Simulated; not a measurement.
Cost and result up the ladder for Ag(CNMe)Cl (C₂H₃AgClN) (8 atoms). Total charge 0; singlet. Geometry: PBE0-D4/def2-SVP.

```xyz
8

Ag    1.743    0.589    2.106
C     0.486    0.163    0.588
N    -0.239   -0.078   -0.289
C    -1.116   -0.378   -1.348
H    -0.544   -0.498   -2.280
H    -1.842    0.438   -1.472
H    -1.654   -1.311   -1.131
Cl    3.166    1.075    3.825
```

The program on 4 threads of Arm Neoverse V2 on a shared host. Times are rough, and most runs start from the orbitals of an earlier one. PBE0-D4/def2-TZVPD serves as the yardstick here, not as an exact answer. Differences are given only for rows in sets of like size (and for xTB, whose basis is part of the method), since another set adds its own error. Binding counts from free atoms at the same level (Ag doublet, C triplet, N quartet, H doublet, Cl doublet; other spins of the atoms weren't run), without zero-point energy or a counterpoise term.

In the def2 sets Ag takes a core potential; there is no spin–orbit coupling. LC-ωPBE has ω = 0.4 bohr⁻¹. Correlated methods freeze 8 core orbitals; core or outer-core shells of Ag are correlated, in sets that lack core-valence functions.

Correlated methods converge slowly with the basis.

| level | functions | binding energy per atom (eV) | difference from PBE0-D4/def2-TZVPD (eV) | remarks |
| --- | --- | --- | --- | --- |
| PBE-D4/def2-TZVP | 188 | 3.96 | 0.12 | – |
| PBE0-D4/def2-SVP | 106 | 3.87 | – | – |
| CCSD(T)/def2-TZVP | 188 | 3.69 | -0.15 | test for broken spin undecided |
| LDA (SPW92)/def2-TZVP | 188 | 4.47 | 0.63 | – |
| B97M-V/def2-TZVP | 188 | 3.81 | -0.02 | – |
| PBE0-D4/def2-TZVPD | 224 | 3.84 | 0.00 | – |
| r2SCAN-D4/def2-TZVP | 188 | 3.84 | 0.00 | – |
| BHLYP-D4/def2-TZVP (with forces) | 188 | 3.64 | -0.20 | – |
| PBE-D4/def2-SVP | 106 | 4.00 | – | – |
| r2SCAN-D4/def2-TZVPD | 224 | 3.84 | 0.00 | – |
| revPBE-D4/def2-TZVP | 188 | 3.83 | 0.00 | – |
| r2SCANh-D4/def2-TZVP | 188 | 3.79 | -0.04 | – |
| LC-ωPBE/def2-TZVP | 188 | 3.81 | -0.02 | – |
| PBE0-D4/def2-TZVP | 188 | 3.83 | 0.00 | – |

(1) Estimate how long each takes.

Results:

(1) LDA (SPW92)/def2-TZVP 0.9 s; PBE-D4/def2-SVP 0.9 s; PBE0-D4/def2-SVP 1.3 s; PBE-D4/def2-TZVP 1.5 s; revPBE-D4/def2-TZVP 1.6 s; LC-ωPBE/def2-TZVP 1.9 s; PBE0-D4/def2-TZVP 2.4 s; PBE0-D4/def2-TZVPD 2.9 s; BHLYP-D4/def2-TZVP (with forces) 3.2 s; r2SCAN-D4/def2-TZVP 3.3 s; r2SCANh-D4/def2-TZVP 4 s; r2SCAN-D4/def2-TZVPD 4.6 s; B97M-V/def2-TZVP 7 s; CCSD(T)/def2-TZVP 1.8 min. On shared hardware such times vary by a factor of up to 3.
